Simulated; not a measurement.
The numbers below are computed, except where a source is named.
Exchange energies: the exact (Fock) value of the Kohn-Sham orbitals and density-functional approximations, as 100 (|E| - |E exact|)/|E exact|, negative where the magnitude is too small. Species: Cs [Xe] 6s1; Re2+ [Xe] 4f14 5d5; Ga3+ [Ar] 3d10. Level of theory: non-relativistic Kohn-Sham, PBE, spin-polarised, spherical densities, point nucleus (a radial shooting solver on a logarithmic mesh with Libxc functionals). Every spin shell is full or empty, so the densities are truly spherical. Functionals are evaluated on that one density, not self-consistently.

functional             Cs      Re2+      Ga3+
exact (hartree)  -184.037  -309.684  -72.7703
LDA                 -4.69     -3.83     -5.79
PBE                 -0.43     -0.26     -0.29
RPBE                -0.26     -0.13     +0.02
PW91                -0.02     +0.13     +0.15
PW86                -0.24     -0.27     +0.25
OPTX                +1.30     +1.91     +0.92
SOGGA               -2.22     -1.77     -2.56
B86b                -0.02     +0.10     +0.21
EV93                -0.38     -0.40     +0.34
APBE                +0.28     +0.35     +0.60
SCAN                +0.14     +0.13     +0.33
r2SCAN              -0.14     -0.10     +0.09
MS2                 -0.62     -0.58     -0.27
Tao-Mo              -0.83     -0.75     -0.48

Time and hardware: 3 timed runs behind this needed 0.14 to 0.25 s of wall time each, on one thread (processor not recorded).
